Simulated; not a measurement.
# Nudged elastic band run: Al2H8O2Si

Input:

```yaml
crystal:
  periodic: [false, false, false]
  atoms:
    - { symbol: Al, position_ang: [-0.040658, 0.451329, 0.690512] }
    - { symbol: O, position_ang: [-0.93338, -0.294038, 2.009147] }
    - { symbol: Si, position_ang: [-1.839815, -1.454905, 2.740255] }
    - { symbol: H, position_ang: [-2.846497, -2.050707, 1.807712] }
    - { symbol: H, position_ang: [-0.987549, -2.566471, 3.26693] }
    - { symbol: H, position_ang: [-2.579069, -0.865729, 3.900718] }
    - { symbol: H, position_ang: [1.370301, -0.198248, 0.33732] }
    - { symbol: H, position_ang: [-0.916151, 1.127163, -0.455068] }
    - { symbol: O, position_ang: [0.42644, 1.95994, 1.890755] }
    - { symbol: Al, position_ang: [1.383658, 3.435322, 1.820604] }
    - { symbol: H, position_ang: [1.442153, 4.254011, 3.161222] }
    - { symbol: H, position_ang: [2.038934, 3.723186, 0.427957] }
    - { symbol: H, position_ang: [-0.035367, 1.653044, 2.692136] }
basis:
  gaussian: { orbitals: def2-SVP }
hamiltonian:
  xc: b3lyp
neb:
  order_check: false
  images: 9
  f_tol: 0.05
  max_iterations: 60
  final_atoms:
    - { symbol: Al, position_ang: [-0.01678858, 0.65480797, 0.52297433] }
    - { symbol: O, position_ang: [-0.59021154, -0.17696329, 2.25791844] }
    - { symbol: Si, position_ang: [-1.77133891, -1.28235133, 2.83085486] }
    - { symbol: H, position_ang: [-1.99361877, -2.20921804, 1.69857161] }
    - { symbol: H, position_ang: [-1.21153664, -1.97549975, 4.01970813] }
    - { symbol: H, position_ang: [-3.00540355, -0.54202712, 3.19791341] }
    - { symbol: H, position_ang: [1.02740264, -0.37551533, -0.09264712] }
    - { symbol: H, position_ang: [-1.4104324, 0.9162494, -0.20598407] }
    - { symbol: O, position_ang: [0.65021429, 1.98405747, 1.45471818] }
    - { symbol: Al, position_ang: [1.4429067, 3.44510803, 1.80041336] }
    - { symbol: H, position_ang: [1.59642999, 3.84641496, 3.32826645] }
    - { symbol: H, position_ang: [1.99843389, 4.36705541, 0.63729185] }
    - { symbol: H, position_ang: [-0.23305711, 0.52177862, 2.84020056] }
  initial_path:
    images:
      - { positions_ang: [[-0.040658, 0.451329, 0.690512], [-0.93338, -0.294038, 2.009147], [-1.839815, -1.454905, 2.740255], [-2.846497, -2.050707, 1.807712], [-0.987549, -2.566471, 3.26693], [-2.579069, -0.865729, 3.900718], [1.370301, -0.198248, 0.33732], [-0.916151, 1.127163, -0.455068], [0.42644, 1.95994, 1.890755], [1.383658, 3.435322, 1.820604], [1.442153, 4.254011, 3.161222], [2.038934, 3.723186, 0.427957], [-0.035367, 1.653044, 2.692136]] }
      - { positions_ang: [[-0.00171689, 0.37314764, 0.55377442], [-0.74564037, -0.23475611, 2.033484], [-1.74357317, -1.25857794, 2.78993296], [-2.7167935, -1.90368121, 1.87446867], [-0.9804977, -2.29834656, 3.44793083], [-2.48577227, -0.55103956, 3.80038208], [1.40732168, -0.13341492, 0.13476417], [-0.96059694, 0.909219, -0.53735522], [0.36774922, 1.97105361, 1.65591073], [1.23409056, 3.25111996, 1.92638976], [1.37250655, 3.69168562, 3.20620201], [1.75485788, 3.78326221, 0.89117961], [-0.01893504, 1.57422527, 2.51313598]] }
      - { positions_ang: [[0.03722422, 0.29496627, 0.41703684], [-0.55790073, -0.17547422, 2.05782101], [-1.64733133, -1.06225089, 2.83961091], [-2.58709, -1.75665543, 1.94122533], [-0.97344641, -2.03022212, 3.62893165], [-2.39247554, -0.23635012, 3.70004616], [1.44434235, -0.06858184, -0.06779166], [-1.00504288, 0.691275, -0.61964244], [0.30905844, 1.98216722, 1.42106646], [1.08452311, 3.06691793, 2.03217553], [1.30286009, 3.12936024, 3.25118202], [1.47078176, 3.84333842, 1.35440222], [-0.00250308, 1.49540653, 2.33413597]] }
      - { positions_ang: [[0.07616533, 0.21678491, 0.28029926], [-0.3701611, -0.11619233, 2.08215801], [-1.5510895, -0.86592383, 2.88928887], [-2.45738649, -1.60962964, 2.007982], [-0.96639511, -1.76209768, 3.80993248], [-2.29917882, 0.07833932, 3.59971024], [1.48136303, -0.00374876, -0.27034749], [-1.04948882, 0.473331, -0.70192966], [0.25036765, 1.99328083, 1.18622218], [0.93495567, 2.88271589, 2.13796129], [1.23321364, 2.56703486, 3.29616203], [1.18670564, 3.90341463, 1.81762483], [0.01392887, 1.4165878, 2.15513595]] }
      - { positions_ang: [[0.11510645, 0.13860355, 0.14356168], [-0.18242146, -0.05691043, 2.10649502], [-1.45484766, -0.66959677, 2.93896683], [-2.32768299, -1.46260386, 2.07473867], [-0.95934382, -1.49397324, 3.99093331], [-2.20588209, 0.39302876, 3.49937432], [1.51838371, 0.06108432, -0.47290332], [-1.09393476, 0.255387, -0.78421688], [0.19167687, 2.00439444, 0.95137791], [0.78538822, 2.69851385, 2.24374706], [1.16356718, 2.00470948, 3.34114204], [0.90262952, 3.96349084, 2.28084744], [0.03036083, 1.33776907, 1.97613593]] }
      - { positions_ang: [[0.15404756, 0.06042219, 0.00682409], [0.00531817, 0.00237146, 2.13083202], [-1.35860583, -0.47326972, 2.98864478], [-2.19797949, -1.31557807, 2.14149534], [-0.95229252, -1.22584881, 4.17193413], [-2.11258536, 0.7077182, 3.3990384], [1.55540438, 0.1259174, -0.67545915], [-1.1383807, 0.037443, -0.8665041], [0.13298609, 2.01550805, 0.71653364], [0.63582078, 2.51431182, 2.34953282], [1.09392073, 1.4423841, 3.38612205], [0.6185534, 4.02356705, 2.74407005], [0.04679279, 1.25895033, 1.79713591]] }
      - { positions_ang: [[0.11988033, 0.17929934, 0.11005414], [-0.11378777, -0.03349549, 2.15624931], [-1.44115244, -0.63508604, 2.9570868], [-2.15710734, -1.49430606, 2.05291059], [-1.00414135, -1.375779, 4.14148893], [-2.291149, 0.45776914, 3.3588134], [1.44980404, 0.02563085, -0.55889674], [-1.19279104, 0.21320428, -0.7344001], [0.23643173, 2.00921793, 0.86417055], [0.79723796, 2.70047106, 2.23970893], [1.19442258, 1.92319027, 3.37455093], [0.8945295, 4.09226472, 2.32271441], [-0.00917719, 1.11151599, 2.00574884]] }
      - { positions_ang: [[0.0857131, 0.2981765, 0.21328419], [-0.23289371, -0.06936244, 2.18166659], [-1.52369906, -0.79690236, 2.92552881], [-2.1162352, -1.67303406, 1.96432585], [-1.05599017, -1.52570918, 4.11104373], [-2.46971264, 0.20782008, 3.31858841], [1.34420369, -0.07465569, -0.44233434], [-1.24720138, 0.38896556, -0.60229609], [0.33987737, 2.00292781, 1.01180746], [0.95865515, 2.8866303, 2.12988504], [1.29492443, 2.40399644, 3.36297981], [1.1705056, 4.1609624, 1.90135877], [-0.06514717, 0.96408165, 2.21436177]] }
      - { positions_ang: [[0.05154587, 0.41705366, 0.31651424], [-0.35199965, -0.10522939, 2.20708387], [-1.60624567, -0.95871869, 2.89397083], [-2.07536306, -1.85176205, 1.8757411], [-1.107839, -1.67563937, 4.08059853], [-2.64827627, -0.04212899, 3.27836341], [1.23860334, -0.17494224, -0.32577193], [-1.30161172, 0.56472684, -0.47019208], [0.44332301, 1.9966377, 1.15944436], [1.12007233, 3.07278954, 2.02006115], [1.39542629, 2.88480262, 3.35140869], [1.44648169, 4.22966007, 1.48000313], [-0.12111715, 0.8166473, 2.4229747]] }
      - { positions_ang: [[0.01737865, 0.53593081, 0.41974428], [-0.47110559, -0.14109634, 2.23250116], [-1.68879229, -1.12053501, 2.86241285], [-2.03449092, -2.03049004, 1.78715636], [-1.15968782, -1.82556956, 4.05015333], [-2.82683991, -0.29207805, 3.23813841], [1.13300299, -0.27522879, -0.20920953], [-1.35602206, 0.74048812, -0.33808808], [0.54676865, 1.99034758, 1.30708127], [1.28148951, 3.25894879, 1.91023726], [1.49592814, 3.36560879, 3.33983757], [1.72245779, 4.29835774, 1.05864749], [-0.17708713, 0.66921296, 2.63158763]] }
      - { positions_ang: [[-0.01678858, 0.65480797, 0.52297433], [-0.59021154, -0.17696329, 2.25791844], [-1.77133891, -1.28235133, 2.83085486], [-1.99361877, -2.20921804, 1.69857161], [-1.21153664, -1.97549975, 4.01970813], [-3.00540355, -0.54202712, 3.19791341], [1.02740264, -0.37551533, -0.09264712], [-1.4104324, 0.9162494, -0.20598407], [0.65021429, 1.98405747, 1.45471818], [1.4429067, 3.44510803, 1.80041336], [1.59642999, 3.84641496, 3.32826645], [1.99843389, 4.36705541, 0.63729185], [-0.23305711, 0.52177862, 2.84020056]] }
```

Command:

```bash
$ dft run input.yaml --threads 4 --pin off --max-ram 5120MiB --backend cpu --events-out ev --progress --plain --runs-dir out
```

Output, in part (warnings, iteration lines, the closing report on the highest movable image, with atoms numbered from 0):

```
NEB end point (image 0): max|allowed force component| = 2.688e-2 eV/Å (the criterion of neb.relax_end_points is 1.000e-2)
NEB end point (image 10): max|allowed force component| = 2.393e-2 eV/Å (the criterion of neb.relax_end_points is 1.000e-2)
NEB iter   1: max|band force component| = 1.766e1 eV/Å  barrier→ = 7.9093 eV  barrier← = 7.7355 eV  Δτ_max = 0.1991 Å  (268 SCF iters)
NEB iter   2: max|band force component| = 7.722e0 eV/Å  barrier→ = 2.9373 eV  barrier← = 2.7635 eV  Δτ_max = 0.1992 Å  (242 SCF iters)
NEB iter   3: max|band force component| = 3.589e0 eV/Å  barrier→ = 1.2830 eV  barrier← = 1.1092 eV  Δτ_max = 0.1992 Å  (237 SCF iters)
NEB iter   4: max|band force component| = 1.514e0 eV/Å  barrier→ = 0.9574 eV  barrier← = 0.7836 eV  Δτ_max = 0.1984 Å  (228 SCF iters)
NEB iter   5: max|band force component| = 8.214e-1 eV/Å  barrier→ = 0.7807 eV  barrier← = 0.6069 eV  Δτ_max = 0.1972 Å  (225 SCF iters)
NEB iter   6: max|band force component| = 1.124e0 eV/Å  barrier→ = 0.6278 eV  barrier← = 0.4541 eV  Δτ_max = 0.1006 Å  (221 SCF iters)
NEB iter   7: max|band force component| = 4.334e-1 eV/Å  barrier→ = 0.5124 eV  barrier← = 0.3386 eV  CI = image 5  Δτ_max = 0.2000 Å  (214 SCF iters)
NEB iter   8: max|band force component| = 4.273e-1 eV/Å  barrier→ = 0.5466 eV  barrier← = 0.3728 eV  CI = image 5  Δτ_max = 0.1991 Å  (222 SCF iters)
NEB iter   9: max|band force component| = 5.780e-1 eV/Å  barrier→ = 0.5568 eV  barrier← = 0.3830 eV  CI = image 5  Δτ_max = 0.1003 Å  (221 SCF iters)
NEB iter  10: max|band force component| = 4.186e-1 eV/Å  barrier→ = 0.5259 eV  barrier← = 0.3521 eV  CI = image 5  Δτ_max = 0.0995 Å  (215 SCF iters)
NEB iter  11: max|band force component| = 4.112e-1 eV/Å  barrier→ = 0.4981 eV  barrier← = 0.3243 eV  CI = image 5  Δτ_max = 0.1005 Å  (215 SCF iters)
NEB iter  12: max|band force component| = 3.944e-1 eV/Å  barrier→ = 0.4787 eV  barrier← = 0.3049 eV  CI = image 5  Δτ_max = 0.1982 Å  (210 SCF iters)
NEB iter  13: max|band force component| = 3.635e-1 eV/Å  barrier→ = 0.4585 eV  barrier← = 0.2847 eV  CI = image 5  Δτ_max = 0.1968 Å  (221 SCF iters)
NEB iter  14: max|band force component| = 3.196e-1 eV/Å  barrier→ = 0.4461 eV  barrier← = 0.2723 eV  CI = image 5  Δτ_max = 0.1458 Å  (216 SCF iters)
NEB iter  15: max|band force component| = 1.945e-1 eV/Å  barrier→ = 0.4216 eV  barrier← = 0.2478 eV  CI = image 5  Δτ_max = 0.1466 Å  (212 SCF iters)
NEB iter  16: max|band force component| = 1.520e-1 eV/Å  barrier→ = 0.4028 eV  barrier← = 0.2290 eV  CI = image 5  Δτ_max = 0.1442 Å  (211 SCF iters)
NEB iter  17: max|band force component| = 1.499e-1 eV/Å  barrier→ = 0.3897 eV  barrier← = 0.2159 eV  CI = image 5  Δτ_max = 0.1976 Å  (210 SCF iters)
NEB iter  18: max|band force component| = 6.075e-1 eV/Å  barrier→ = 0.3874 eV  barrier← = 0.2137 eV  CI = image 5  Δτ_max = 0.0999 Å  (214 SCF iters)
NEB iter  19: max|band force component| = 3.527e-1 eV/Å  barrier→ = 0.3769 eV  barrier← = 0.2031 eV  CI = image 5  Δτ_max = 0.0997 Å  (212 SCF iters)
NEB iter  20: max|band force component| = 1.259e-1 eV/Å  barrier→ = 0.3768 eV  barrier← = 0.2030 eV  CI = image 5  Δτ_max = 0.0536 Å  (213 SCF iters)
NEB iter  21: max|band force component| = 8.570e-2 eV/Å  barrier→ = 0.3760 eV  barrier← = 0.2022 eV  CI = image 5  Δτ_max = 0.0744 Å  (213 SCF iters)
NEB iter  22: max|band force component| = 1.455e-1 eV/Å  barrier→ = 0.3753 eV  barrier← = 0.2015 eV  CI = image 5  Δτ_max = 0.0372 Å  (213 SCF iters)
NEB iter  23: max|band force component| = 7.273e-2 eV/Å  barrier→ = 0.3746 eV  barrier← = 0.2008 eV  CI = image 5  Δτ_max = 0.0373 Å  (213 SCF iters)
NEB iter  24: max|band force component| = 5.603e-2 eV/Å  barrier→ = 0.3740 eV  barrier← = 0.2002 eV  CI = image 5  Δτ_max = 0.0373 Å  (214 SCF iters)
NEB iter  25: max|band force component| = 6.261e-2 eV/Å  barrier→ = 0.3735 eV  barrier← = 0.1997 eV  CI = image 5  Δτ_max = 0.0187 Å  (210 SCF iters)
NEB iter  26: max|band force component| = 4.515e-2 eV/Å  barrier→ = 0.3733 eV  barrier← = 0.1995 eV  CI = image 5  Δτ_max = 0.0186 Å  (209 SCF iters)
NEB iter  27: max|band force component| = 4.515e-2 eV/Å  barrier→ = 0.3728 eV  barrier← = 0.1990 eV  CI = image 5  Δτ_max = 0.0185 Å  (25 SCF iters)
NEB iter  28: max|band force component| = 4.515e-2 eV/Å  barrier→ = 0.3726 eV  barrier← = 0.1988 eV  CI = image 5  Δτ_max = 0.0000 Å  (253 SCF iters)
Total energy: -25291.46357318 eV, -929.4441431445 hartree
Atom 0 at    -0.039553     0.610560     0.338227 Å, force    -0.002321    -0.006110     0.003390 eV/Å
Atom 1 at    -0.725528    -0.122445     1.952045 Å, force    -0.018075    -0.002254     0.002398 eV/Å
Atom 2 at    -1.660389    -1.232593     2.796797 Å, force     0.006726     0.002074    -0.002362 eV/Å
Atom 3 at    -2.376021    -2.087036     1.811134 Å, force     0.001897    -0.001601    -0.000557 eV/Å
Atom 4 at    -0.794056    -2.078677     3.664595 Å, force     0.001398     0.000638     0.000563 eV/Å
Atom 5 at    -2.641320    -0.504548     3.650152 Å, force    -0.002204    -0.001655    -0.000849 eV/Å
Atom 6 at     1.171782    -0.238353    -0.231480 Å, force    -0.000390     0.000248    -0.000447 eV/Å
Atom 7 at    -1.197226     1.166688    -0.591515 Å, force     0.000522     0.001115    -0.000090 eV/Å
Atom 8 at     0.466256     1.803220     1.682186 Å, force     0.001281    -0.005974    -0.008862 eV/Å
Atom 9 at     1.260762     3.251684     2.175243 Å, force     0.004315    -0.003759     0.007107 eV/Å
Atom 10 at     1.231318     3.595558     3.715635 Å, force    -0.001796     0.000700    -0.000201 eV/Å
Atom 11 at     1.959258     4.126008     1.063385 Å, force    -0.002250     0.001008     0.000392 eV/Å
Atom 12 at    -0.172285     0.883830     2.263797 Å, force     0.010898     0.015568    -0.000482 eV/Å
Dipole moment:    -0.037709     0.084532     0.448259 e Å
```

The forces met the threshold. The band force fell under the threshold earlier too, but the program's further tests of the path sent the band on. A vibrational analysis at the climbing image gives one clearly imaginary mode, 1007i cm⁻¹: a first-order saddle point. The orbitals stay closed-shell, which can raise the energy where a bond breaks towards radicals; this wasn't checked here.

Final band (atoms are numbered from 1 in the order of the input):

```
image  path coordinate (Å)  energy (kcal/mol)  O9–H13 (Å)  O2–H13 (Å)
    0                 0.00                0.0        0.97        2.25
    1                 0.50                0.1        0.98        2.21
    2                 0.99                0.2        0.98        2.11
    3                 1.49                0.5        0.98        2.01
    4                 1.98                1.7        1.00        1.73
    5                 2.48                8.6        1.26        1.19
    6                 2.92                4.9        1.73        1.00
    7                 3.35                4.2        1.99        0.98
    8                 3.78                4.1        2.10        0.98
    9                 4.21                4.0        2.20        0.98
   10                 4.64                4.0        2.20        0.98
```

Time of the run: 7.6 min on 4 threads of Arm Neoverse V1 (shared host), peak memory 0.35 GiB.
